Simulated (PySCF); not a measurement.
An unknown gives this computed stick spectrum. Theory: TDDFT CAM-B3LYP/def2-SVPD, vertical, gas phase, core orbitals frozen in the response (PySCF). Geometries: PBE0-D3(BJ)/def2-SVP, one conformer each.

```csv
state,E (eV),f,"main configurations (H = HOMO, L = LUMO)"
S1,5.19,0.0014,"H-1→L (51%), H→L+1 (47%)"
S2,5.56,0.295,"H→L (86%), H-1→L+1 (10%)"
S3,6.60,0.358,"H→L+1 (51%), H-1→L (47%)"
S4,6.70,0.0000,H-2→L (83%)
S5,6.81,0.660,"H-1→L+1 (83%), H→L (9%)"
S6,7.05,0.0000,"H→L+5 (70%), H-3→L+5 (15%)"
S7,7.12,0.0002,H→L+2 (87%)
S8,7.52,0.0001,"H-1→L+2 (85%), H-1→L+3 (9%)"
S9,7.62,0.118,"H-3→L (66%), H-2→L+5 (16%)"
S10,7.66,0.0003,H-5→L (92%)
```

Triplets computed (Tamm–Dancoff): 3.70, 4.57, 4.63, 4.91 eV.

Question: Which structure fits?
A. `c1ccn2cccc2c1`
B. `Cc1ccc(C#N)cc1`
C. `N#CC1=CC=CC12CC2`

Answer: B. Its S1, at 5.19 eV, is the highest among the candidates; the nearest of the others has S1 at 4.50 eV. S1 is HOMO-1→LUMO (51%), HOMO→LUMO+1 (47%). Löwdin shares by element: HOMO carbon 46% or more, nitrogen 12% (atoms not listed hold the other 41%); LUMO carbon 45% or more, nitrogen 11% (atoms not listed hold the other 44%). At the same level the other candidates give, for their lowest levels:
- `c1ccn2cccc2c1`: 3.93 eV (f 0.050); 4.84 eV (f 0.031); 5.41 eV (f 0.000); 5.91 eV (f 0.691); 6.02 eV (f 0.000); T1 2.80 eV; HOMO -6.63, LUMO 0.22 eV
- `N#CC1=CC=CC12CC2`: 4.50 eV (f 0.167); 5.81 eV (f 0.187); 6.21 eV (f 0.000); 6.35 eV (f 0.000); 6.68 eV (f 0.006); HOMO -8.08, LUMO -0.80 eV

Time and hardware: 3 timed runs behind this (TDDFT CAM-B3LYP/def2-SVPD; inputs of 16 atoms) took 90 s to 2.6 min of wall time each, on one thread (processor not recorded).
